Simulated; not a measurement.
Reading a saddle point

A first-order saddle point of CH6O2SSi, singlet, PBE0-D4/def2-TZVP, with one imaginary mode of 1027i cm⁻¹:

```
11
angstrom
H -0.6773 -1.5626 -0.8248
O -0.9469 -0.5418 0.0724
C 0.0779 0.1701 0.1873
Si -0.0350 1.6531 1.3914
S 1.5486 -0.0976 -0.6444
H 0.8261 -1.4219 -1.3536
O -0.0940 -2.1675 -1.5069
H -1.1530 2.5164 0.9345
H 1.2390 2.4083 1.4036
H -0.3396 1.1128 2.7396
H -0.4459 -2.0695 -2.3992
```

Basis: def2-TZVPP and def2-QZVPP; cores frozen in the correlated methods. Extrapolation: Hartree–Fock as exp(−7.88 √X), correlation as X^−2.97.

(1) Which contacts change along the imaginary mode, and what lies on either side? (A judgement: the text doesn't fix the answer.)

(2) Which side is lower, and how far does the saddle lie above each? (To be estimated.)

The T1 diagnostic stays at or below 0.018.

Results:

(1) The calculation gives: The step is CH₄OSSi ([OH][C]([SiH3])[S]) + H₂O → CH₄OSSi ([O][C]([SiH3])[SH]) + H₂O, with the molecules in contact on both sides. Shortening one way: H1–O7, S5–H6; lengthening the same way: H1–O2, H6–O7.
```csv
pair,one side (Å),saddle (Å),other side (Å)
H1–O7,1.64,1.08,0.97
S5–H6,2.35,1.67,1.36
H1–O2,1.00,1.39,1.91
H6–O7,0.98,1.19,1.98
```

(2) Computed: The side with H1–O2, H6–O7 short is lower by 0.127 eV; the saddle lies 0.659 eV above it and 0.532 eV above the other (CCSD(T) at an estimated basis limit (MP2 extrapolated from triple and quadruple zeta, plus CCSD(T) − MP2 in triple zeta); electronic energies).

Labels in which every atom is bracketed show which atoms are joined, not bond orders.

For scale, one of the runs: CCSD(T)/def2-TZVPP, 261 basis functions, launched by `dft run in.yaml --threads 8 --pin off --events-out ev --progress --plain --max-ram 19148MiB`. Time: 89 s of wall clock on 8 CPU threads of an AMD EPYC 7R43; the host was shared. Peak host memory: 6.2 GiB.
